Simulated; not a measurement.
Problem. Coulomb parameter of the 4f shell of the promethium ion Pm+ in the model configuration [Xe] 4f4 5d1 6s1, as a second difference U = [E(n + 0.25) + E(n - 0.25) - 2 E(n)] / (0.25)^2 with all orbitals relaxed. "Bare": the charge of the atom changes with n. "Screened": the 5d shell takes up the change at fixed total charge, which measures U(4f,4f) + U(5d,5d) - 2 U(4f,5d). Calculated with a radial shooting solver on a logarithmic mesh with Libxc functionals: scalar-relativistic Kohn-Sham, PBE, spin-unpolarised, spherical densities, point nucleus. Estimate both.

Solution. U(bare) = 14.896 eV, U(screened by 5d) = 4.715 eV, against the Slater integral F0(4f,4f) = 26.608 eV with frozen orbitals.

Timing: 5 timed runs behind this needed 0.13 to 0.14 s of wall time each (median 0.14 s), on one thread (processor not recorded).
